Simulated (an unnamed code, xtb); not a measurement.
# C2H6GeSSi: 3 structures ranked

3 gas-phase structures of C2H6GeSSi, from a drawn sample of its isomers (lower ones may exist). Each was relaxed with GFN2-xTB; where two conformers were screened, the lower at r2SCAN-D4/def2-SVP is listed:

A. `C#[C][Ge@@H]([SiH3])[SH]`, a singlet
B. `C#C[SiH2][GeH2][SH]`, a singlet
C. `C#C[Si@@H](S)[GeH3]`, a singlet

Task: Which do you expect lowest at r2SCAN-D4/def2-SVP, and how would the others follow?

Result: Calculated order at r2SCAN-D4/def2-SVP: C (0.000), B (0.088), A (0.300) eV.

Energies above the lowest of each column, in eV; the last columns are at PBE0-D3(BJ)/def2-SVP geometries:

```csv
structure,GFN2-xTB,HF/STO-3G,r2SCAN-D4/def2-SVP,PBE0-D3(BJ)/def2-SVP,CCSD(T)/def2-SVP + ΔMP2/def2-TZVPP
C,0.311,0.000,0.000,0.000,0.000
B,0.014,0.092,0.088,0.104,0.102
A,0.000,0.085,0.300,0.335,0.260
```

CCSD(T)/def2-SVP + ΔMP2/def2-TZVPP puts C lowest; GFN2-xTB picks A. Flexible structures stand in one conformer each, not always the lowest. ΔMP2 is the change of the MP2 energy from the smaller to the larger basis.

Programs: unnamed code, xtb 6.7.1.

Wall times with 11 atoms in the input: unnamed code (15 runs), 0.56 to 83 s each. They ran on 2 threads of Intel Xeon Platinum 8259CL (Skylake/Cascade Lake). The times give a sense of scale. The hosts were shared with other jobs. The unnamed code was a development build.
